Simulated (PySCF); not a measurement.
Isomers of C3H8S. All species are isolated molecules in the gas phase. One relaxed conformer stands for each flexible species; it need not be the lowest. Strings in code marks are SMILES.

All values below come from PBE-D3(BJ)/def2-TZVP // r2SCAN-D4/def2-TZVP run with PySCF. Delta-SCF ions had no search for a lower state. Excitations are Tamm–Dancoff values on a coarser integration grid. The basis has no diffuse functions, so Rydberg states are missing or too high.

```tsv
species	S1 excitation (TDA) (eV)	HOMO (eV)	S1 oscillator strength	HOMO–LUMO gap (eV)	vertical ionisation energy (Delta-SCF) (eV)
`CC(C)S` (C–C–S–H torsion 63°)	5.20	-5.47	0.003	5.04	8.92
`CCCS` (C–C–C–S torsion -177°, C–C–S–H torsion -62°)	5.20	-5.48	0.001	5.06	8.94
`CCSC` (C–C–S–C torsion 67°)	5.26	-5.01	0.001	5.09	8.35
```
